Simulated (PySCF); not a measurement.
Compound: C5H6N2.
Numbering: `[NH2:1][c:2]1[cH:3][cH:4][cH:5][n:6][cH:7]1` (hydrogens: H8, H9 on N1; H10 on C3; H11 on C4; H12 on C5; H13 on C7)

Theory: PBE0-D3(BJ)/def2-SVP geometry optimisation, gas phase (PySCF).

Q: Give the optimised bond lengths and angles.

A: 
```csv
bond,length (Å)
N1–C2,1.376
C2–C3,1.403
C3–C4,1.389
C4–C5,1.394
C5–N6,1.331
N6–C7,1.323
C2–C7,1.410
"N1–H8, N1–H9",1.011
C3–H10,1.094
C4–H11,1.093
C5–H12,1.095
C7–H13,1.099
```

Bonds in one row agree within 0.01 Å and their mean is given. A selection of angles:
```csv
angle,degrees
C2–N1–H8,116.8
H8–N1–H9,113.7
N1–C2–C3,122.1
N1–C2–C7,121.2
C3–C2–C7,116.6
C2–C3–C4,119.1
C2–C3–H10,120.1
C4–C3–H10,120.8
C3–C4–C5,119.2
C3–C4–H11,120.4
C5–C4–H11,120.4
C4–C5–N6,122.3
C4–C5–H12,120.8
N6–C5–H12,117.0
C5–N6–C7,118.8
N6–C7–H13,116.9
C2–C7–N6,124.0
C2–C7–H13,119.1
```

The 4 C–C bonds span 1.389 Å (C3–C4, aromatic) to 1.410 Å (C2–C7, aromatic), a spread of 0.021 Å. The C–N distances run from 1.323 Å (N6–C7, aromatic) to 1.376 Å (N1–C2, drawn single), a spread of 0.053 Å. The 6-membered ring C2–C3–C4–C5–N6–C7 has internal angles of 116.6° to 124.0° (sum 720°, against 720° for a flat polygon); it is planar, 0.00 Å rms from its mean plane, widest ring torsion 0°. N1 (aniline-type nitrogen) is pyramidal (angles 117.1°, 116.8° and 113.7°, sum 347.6°, 0.23 Å off the plane of its three neighbours). Of the pairs four or more bonds apart, H8···H13 is among the closest relative to their van der Waals radii: 2.42 Å, 101 % of the sum of Bondi's values. The 7 heavy atoms lie in one plane (0.011 Å rms).

Point group: near Cs, missed by 0.33 Å at most; the miss may be what the optimiser left on a soft mode. No PBE0-D3(BJ)/def2-SVP frequencies stand behind this structure, so it isn't proved a minimum.

Time and hardware: the PBE0-D3(BJ)/def2-SVP geometry optimisation behind this (13 atoms in its input) needed 30 s on one thread (processor not recorded).
